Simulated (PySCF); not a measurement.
PySCF job for GaCl4, SMILES [Cl][Ga-]([Cl])([Cl])[Cl], charge -1, PBE/def2-SVPD. Geometry: PBE0-D3(BJ)/def2-SVPD. The isomer is the one that the SMILES or the coordinates give; other isomers of the formula were not compared.

```python
import numpy as np
from pyscf import gto, scf, dft, lo
from pyscf.data import radii
from pyscf.prop.polarizability import rks as pol

mol = gto.M(
    atom='''
    Ga    0.00000000    0.00000000    0.00000000
    Cl    1.27854723    1.27854723   -1.27854723
    Cl   -1.27854723    1.27854723    1.27854723
    Cl   -1.27854723   -1.27854723   -1.27854723
    Cl    1.27854723   -1.27854723    1.27854723
    ''',
    basis='def2-SVPD',
    charge=-1,
    spin=0,
    symmetry=True,
    max_memory=1600,
    verbose=4,
)
mf = dft.RKS(mol, xc='pbe').density_fit(auxbasis='def2-universal-jkfit')
mf.grids.level = 3
mf.conv_tol = 1e-10
mf.max_cycle = 100
mf.kernel()
mf.analyze()

# [left out here: the lines that compute and print the populations, bond orders and multipoles]
```

It prints:

```
PySCF version 2.14.0

[INPUT] verbose = 4
[INPUT] num. atoms = 5
[INPUT] num. electrons = 100
[INPUT] charge = -1
[INPUT] spin (= nelec alpha-beta = 2S) = 0
[INPUT] symmetry True subgroup None
[INPUT] Mole.unit = angstrom
[INPUT] Symbol           X                Y                Z      unit          X                Y                Z       unit  Magmom
[INPUT]  1 Ga     0.000000000000   0.000000000000   0.000000000000 AA    0.000000000000   0.000000000000   0.000000000000 Bohr   0.0
[INPUT]  2 Cl     1.278547230000   1.278547230000  -1.278547230000 AA    2.416104102021   2.416104102021  -2.416104102021 Bohr   0.0
[INPUT]  3 Cl    -1.278547230000   1.278547230000   1.278547230000 AA   -2.416104102021   2.416104102021   2.416104102021 Bohr   0.0
[INPUT]  4 Cl    -1.278547230000  -1.278547230000  -1.278547230000 AA   -2.416104102021  -2.416104102021  -2.416104102021 Bohr   0.0
[INPUT]  5 Cl     1.278547230000  -1.278547230000   1.278547230000 AA    2.416104102021  -2.416104102021   2.416104102021 Bohr   0.0

nuclear repulsion = 757.465684201855
point group symmetry = Td, use subgroup D2
symmetry origin: [0. 0. 0.]
symmetry axis x: [ 1.00000000e+00 -9.61481343e-17  2.88444403e-16]
symmetry axis y: [9.61481343e-17 1.00000000e+00 9.61481343e-17]
symmetry axis z: [-2.88444403e-16 -9.61481343e-17  1.00000000e+00]
num. orbitals of irrep A = 41
num. orbitals of irrep B1 = 35
num. orbitals of irrep B2 = 35
num. orbitals of irrep B3 = 35
number of shells = 58
number of NR pGTOs = 260
number of NR cGTOs = 146
basis = def2-SVPD
ecp = {}


******** <class 'pyscf.df.df_jk.DFSymAdaptedRKS'> ********
method = DFSymAdaptedRKS
initial guess = minao
damping factor = 0
level_shift factor = 0
DIIS = <class 'pyscf.scf.diis.CDIIS'>
diis_start_cycle = 1
diis_space = 8
diis_damp = 0
SCF conv_tol = 1e-10
SCF conv_tol_grad = None
SCF max_cycles = 100
direct_scf = False
XC library pyscf.dft.libxc version 7.1.2
    S. Lehtola, C. Steigemann, M. J. T. Oliveira, and M. A. L. Marques,  SoftwareX 7, 1–5 (2018)
XC functionals = pbe
    J. P. Perdew, K. Burke, and M. Ernzerhof,  Phys. Rev. Lett. 77, 3865 (1996)
    J. P. Perdew, K. Burke, and M. Ernzerhof,  Phys. Rev. Lett. 78, 1396 (1997)
    J. P. Perdew, K. Burke, and M. Ernzerhof,  Phys. Rev. Lett. 77, 3865 (1996)
    J. P. Perdew, K. Burke, and M. Ernzerhof,  Phys. Rev. Lett. 78, 1396 (1997)
radial grids:
    Treutler-Ahlrichs [JCP 102, 346 (1995); DOI:10.1063/1.469408] (M4) radial grids

becke partition: Becke, JCP 88, 2547 (1988); DOI:10.1063/1.454033
pruning grids: <function nwchem_prune>
grids dens level: 3
symmetrized grids: True
atomic radii adjust function: <function treutler_atomic_radii_adjust>
small_rho_cutoff = 0
Freeze 0 electrons in irreps []
    100 free electrons in irreps A B1 B2 B3
Set gradient conv threshold to 1e-05
Initial guess from minao.
tot grids = 96424
init E= -3763.67594230644
HOMO (B2) = -0.337213889540832  LUMO (A) = -0.0953852784062366  gap/eV = 6.58049
cycle= 1 E= -3764.03198874882  delta_E= -0.356  |g|= 0.856  |ddm|= 3.17
HOMO (B3) = -0.0666488809826773  LUMO (A) = 0.0792197674150992  gap/eV = 3.96929
cycle= 2 E= -3763.83237267993  delta_E=  0.2  |g|= 1.39  |ddm|= 2.58
HOMO (B2) = -0.106807115671916  LUMO (A) = 0.0859880105256678  gap/eV = 5.24622
cycle= 3 E= -3764.14830008338  delta_E= -0.316  |g|= 0.143  |ddm|= 1.76
HOMO (B2) = -0.119949478349084  LUMO (A) = 0.0713835432947572  gap/eV = 5.20644
cycle= 4 E= -3764.1547772745  delta_E= -0.00648  |g|= 0.0351  |ddm|= 0.249
HOMO (B3) = -0.119656157621495  LUMO (A) = 0.0727631994099607  gap/eV = 5.23600
cycle= 5 E= -3764.1551510489  delta_E= -0.000374  |g|= 0.00384  |ddm|= 0.0525
HOMO (B2) = -0.119180391818599  LUMO (A) = 0.0730346263469221  gap/eV = 5.23044
cycle= 6 E= -3764.1551543931  delta_E= -3.34e-06  |g|= 0.000942  |ddm|= 0.00613
HOMO (B2) = -0.119185428995616  LUMO (A) = 0.0730550534767862  gap/eV = 5.23113
cycle= 7 E= -3764.15515459962  delta_E= -2.07e-07  |g|= 0.000114  |ddm|= 0.00133
HOMO (B2) = -0.119195940877043  LUMO (A) = 0.0730386758254444  gap/eV = 5.23097
cycle= 8 E= -3764.15515460376  delta_E= -4.14e-09  |g|= 4.9e-06  |ddm|= 0.000298
HOMO (B3) = -0.119196875965198  LUMO (A) = 0.0730382402241077  gap/eV = 5.23098
cycle= 9 E= -3764.15515460381  delta_E= -5.18e-11  |g|= 1.24e-07  |ddm|= 1.21e-05
HOMO (B1) = -0.119196874833334  LUMO (A) = 0.0730382399493239  gap/eV = 5.23098
Extra cycle  E= -3764.15515460378  delta_E= 3.64e-11  |g|= 1.86e-07  |ddm|= 4.95e-07
converged SCF energy = -3764.15515460378
**** SCF Summaries ****
Total Energy =                       -3764.155154603778101
Nuclear Repulsion Energy =             757.465684201854970
One-electron Energy =                -6752.933858722317382
Two-electron Energy =                 2231.313019916684425
Two-electron Coulomb Energy =         2418.539079145543383
DFT Exchange-Correlation Energy =     -187.226059228859185
HOMO-LUMO gap [eV] =                     5.230983914949908
Wave-function symmetry = A
[...]
MO #119 (B2 #29), energy= 1.10109533681452 occ= 0
MO #120 (B3 #29), energy= 1.10109533681453 occ= 0
MO #121 (B1 #30), energy= 1.10958469264555 occ= 0
MO #122 (B2 #30), energy= 1.10958469264553 occ= 0
MO #123 (B3 #30), energy= 1.10958469264552 occ= 0
MO #124 (A #34), energy= 1.12098452832156 occ= 0
MO #125 (A #35), energy= 1.12814545162959 occ= 0
MO #126 (A #36), energy= 1.1281454516296 occ= 0
MO #127 (B1 #31), energy= 1.19089554346502 occ= 0
MO #128 (B2 #31), energy= 1.19089554346503 occ= 0
MO #129 (B3 #31), energy= 1.19089554346503 occ= 0
MO #130 (B1 #32), energy= 1.24132051463973 occ= 0
MO #131 (B2 #32), energy= 1.24132051463978 occ= 0
MO #132 (B3 #32), energy= 1.2413205146397 occ= 0
MO #133 (B1 #33), energy= 1.2838014237134 occ= 0
MO #134 (B2 #33), energy= 1.28380142371351 occ= 0
MO #135 (B3 #33), energy= 1.28380142371338 occ= 0
MO #136 (A #37), energy= 1.32853251605969 occ= 0
MO #137 (A #38), energy= 1.32853251605972 occ= 0
MO #138 (B1 #34), energy= 1.55471615443395 occ= 0
MO #139 (B2 #34), energy= 1.55471615443471 occ= 0
MO #140 (B3 #34), energy= 1.554716154434 occ= 0
MO #141 (A #39), energy= 1.5628475215902 occ= 0
MO #142 (B1 #35), energy= 2.29770780712215 occ= 0
MO #143 (B2 #35), energy= 2.29770780712227 occ= 0
MO #144 (B3 #35), energy= 2.29770780712228 occ= 0
MO #145 (A #40), energy= 2.33453389614079 occ= 0
MO #146 (A #41), energy= 2.33453389614088 occ= 0
 ** Mulliken pop on meta-lowdin orthogonal AOs  **
 ** Mulliken pop  **
pop of  0 Ga 1s           1.99999
pop of  0 Ga 2s           1.99992
pop of  0 Ga 3s           1.99714
pop of  0 Ga 4s           0.88134
pop of  0 Ga 5s           0.01644
pop of  0 Ga 6s           0.00006
pop of  0 Ga 2px          1.99999
pop of  0 Ga 2py          1.99999
pop of  0 Ga 2pz          1.99999
pop of  0 Ga 3px          1.99991
pop of  0 Ga 3py          1.99991
pop of  0 Ga 3pz          1.99991
pop of  0 Ga 4px          0.50061
pop of  0 Ga 4py          0.50061
pop of  0 Ga 4pz          0.50061
pop of  0 Ga 5px          0.01217
pop of  0 Ga 5py          0.01217
pop of  0 Ga 5pz          0.01217
pop of  0 Ga 3dxy         1.99817
pop of  0 Ga 3dyz         1.99817
pop of  0 Ga 3dz^2        1.99860
pop of  0 Ga 3dxz         1.99817
pop of  0 Ga 3dx2-y2      1.99860
pop of  0 Ga 4dxy         0.00299
pop of  0 Ga 4dyz         0.00299
pop of  0 Ga 4dz^2        0.00350
pop of  0 Ga 4dxz         0.00299
pop of  0 Ga 4dx2-y2      0.00350
pop of  0 Ga 5dxy         0.00108
pop of  0 Ga 5dyz         0.00108
pop of  0 Ga 5dz^2        0.00295
pop of  0 Ga 5dxz         0.00108
pop of  0 Ga 5dx2-y2      0.00295
pop of  0 Ga 6dxy         0.00057
pop of  0 Ga 6dyz         0.00057
pop of  0 Ga 6dz^2        0.00036
pop of  0 Ga 6dxz         0.00057
pop of  0 Ga 6dx2-y2      0.00036
pop of  1 Cl 1s           2.00000
pop of  1 Cl 2s           1.99977
pop of  1 Cl 3s           1.86666
pop of  1 Cl 4s           0.00234
pop of  1 Cl 5s           0.00104
pop of  1 Cl 2px          1.99990
pop of  1 Cl 2py          1.99990
pop of  1 Cl 2pz          1.99990
pop of  1 Cl 3px          1.83356
pop of  1 Cl 3py          1.83356
pop of  1 Cl 3pz          1.83356
pop of  1 Cl 4px          0.00207
pop of  1 Cl 4py          0.00207
pop of  1 Cl 4pz          0.00207
pop of  1 Cl 5px          0.00032
pop of  1 Cl 5py          0.00032
pop of  1 Cl 5pz          0.00032
pop of  1 Cl 3dxy         0.00214
pop of  1 Cl 3dyz         0.00214
pop of  1 Cl 3dz^2        0.00086
pop of  1 Cl 3dxz         0.00214
pop of  1 Cl 3dx2-y2      0.00086
pop of  1 Cl 4dxy         0.00043
pop of  1 Cl 4dyz         0.00043
pop of  1 Cl 4dz^2        0.00008
pop of  1 Cl 4dxz         0.00043
pop of  1 Cl 4dx2-y2      0.00008
pop of  2 Cl 1s           2.00000
pop of  2 Cl 2s           1.99977
pop of  2 Cl 3s           1.86666
pop of  2 Cl 4s           0.00234
pop of  2 Cl 5s           0.00104
pop of  2 Cl 2px          1.99990
pop of  2 Cl 2py          1.99990
pop of  2 Cl 2pz          1.99990
pop of  2 Cl 3px          1.83356
pop of  2 Cl 3py          1.83356
pop of  2 Cl 3pz          1.83356
pop of  2 Cl 4px          0.00207
pop of  2 Cl 4py          0.00207
pop of  2 Cl 4pz          0.00207
pop of  2 Cl 5px          0.00032
pop of  2 Cl 5py          0.00032
pop of  2 Cl 5pz          0.00032
pop of  2 Cl 3dxy         0.00214
pop of  2 Cl 3dyz         0.00214
pop of  2 Cl 3dz^2        0.00086
pop of  2 Cl 3dxz         0.00214
pop of  2 Cl 3dx2-y2      0.00086
pop of  2 Cl 4dxy         0.00043
pop of  2 Cl 4dyz         0.00043
pop of  2 Cl 4dz^2        0.00008
pop of  2 Cl 4dxz         0.00043
pop of  2 Cl 4dx2-y2      0.00008
pop of  3 Cl 1s           2.00000
pop of  3 Cl 2s           1.99977
pop of  3 Cl 3s           1.86666
pop of  3 Cl 4s           0.00234
pop of  3 Cl 5s           0.00104
pop of  3 Cl 2px          1.99990
pop of  3 Cl 2py          1.99990
pop of  3 Cl 2pz          1.99990
pop of  3 Cl 3px          1.83356
pop of  3 Cl 3py          1.83356
pop of  3 Cl 3pz          1.83356
pop of  3 Cl 4px          0.00207
pop of  3 Cl 4py          0.00207
pop of  3 Cl 4pz          0.00207
pop of  3 Cl 5px          0.00032
pop of  3 Cl 5py          0.00032
pop of  3 Cl 5pz          0.00032
pop of  3 Cl 3dxy         0.00214
pop of  3 Cl 3dyz         0.00214
pop of  3 Cl 3dz^2        0.00086
pop of  3 Cl 3dxz         0.00214
pop of  3 Cl 3dx2-y2      0.00086
pop of  3 Cl 4dxy         0.00043
pop of  3 Cl 4dyz         0.00043
pop of  3 Cl 4dz^2        0.00008
pop of  3 Cl 4dxz         0.00043
pop of  3 Cl 4dx2-y2      0.00008
pop of  4 Cl 1s           2.00000
pop of  4 Cl 2s           1.99977
pop of  4 Cl 3s           1.86666
pop of  4 Cl 4s           0.00234
pop of  4 Cl 5s           0.00104
pop of  4 Cl 2px          1.99990
pop of  4 Cl 2py          1.99990
pop of  4 Cl 2pz          1.99990
pop of  4 Cl 3px          1.83356
pop of  4 Cl 3py          1.83356
pop of  4 Cl 3pz          1.83356
pop of  4 Cl 4px          0.00207
pop of  4 Cl 4py          0.00207
pop of  4 Cl 4pz          0.00207
pop of  4 Cl 5px          0.00032
pop of  4 Cl 5py          0.00032
pop of  4 Cl 5pz          0.00032
pop of  4 Cl 3dxy         0.00214
pop of  4 Cl 3dyz         0.00214
pop of  4 Cl 3dz^2        0.00086
pop of  4 Cl 3dxz         0.00214
pop of  4 Cl 3dx2-y2      0.00086
pop of  4 Cl 4dxy         0.00043
pop of  4 Cl 4dyz         0.00043
pop of  4 Cl 4dz^2        0.00008
pop of  4 Cl 4dxz         0.00043
pop of  4 Cl 4dx2-y2      0.00008
 [note: PySCF takes these on meta-Lowdin orbitals]
 ** Mulliken atomic charges  **
charge of    0Ga =      0.54784
charge of    1Cl =     -0.38696
charge of    2Cl =     -0.38696
charge of    3Cl =     -0.38696
charge of    4Cl =     -0.38696

WARN: System has nonzero charge -1; the dipole moment is origin-dependent.
Location of origin: [0. 0. 0.]

Dipole moment(X, Y, Z, Debye):  0.00000,  0.00000, -0.00000
Mulliken charges [ 1.7342 -0.6835 -0.6835 -0.6835 -0.6835] spin [0. 0. 0. 0. 0.]
lowdin charges [-0.4142 -0.1465 -0.1465 -0.1465 -0.1465] spin [0. 0. 0. 0. 0.]
meta_lowdin charges [ 0.5478 -0.387  -0.387  -0.387  -0.387 ] spin [0. 0. 0. 0. 0.]
IAO charges [ 0.5901 -0.3975 -0.3975 -0.3975 -0.3975] spin [0. 0. 0. 0. 0.]
bond order Ga1-Cl2: Mayer 0.535, Wiberg (Lowdin) 1.469
bond order Ga1-Cl3: Mayer 0.535, Wiberg (Lowdin) 1.469
bond order Cl2-Cl3: Mayer 0.078, Wiberg (Lowdin) 0.196
bond order Ga1-Cl4: Mayer 0.535, Wiberg (Lowdin) 1.469
bond order Cl2-Cl4: Mayer 0.078, Wiberg (Lowdin) 0.196
bond order Cl3-Cl4: Mayer 0.078, Wiberg (Lowdin) 0.196
bond order Ga1-Cl5: Mayer 0.535, Wiberg (Lowdin) 1.469
bond order Cl2-Cl5: Mayer 0.078, Wiberg (Lowdin) 0.196
bond order Cl3-Cl5: Mayer 0.078, Wiberg (Lowdin) 0.196
bond order Cl4-Cl5: Mayer 0.078, Wiberg (Lowdin) 0.196
dipole / D [-0.  0. -0.] traceless quadrupole (Buckingham) / D A [[-0. -0. -0.]
 [-0. -0.  0.]
 [-0.  0.  0.]]
ESP charges [ 0.5175 -0.3794 -0.3794 -0.3794 -0.3794]
Isotropic polarizability 99.765807804
Polarizability anisotropy 3.47835163509e-12
```

The calculation finished and met its thresholds.
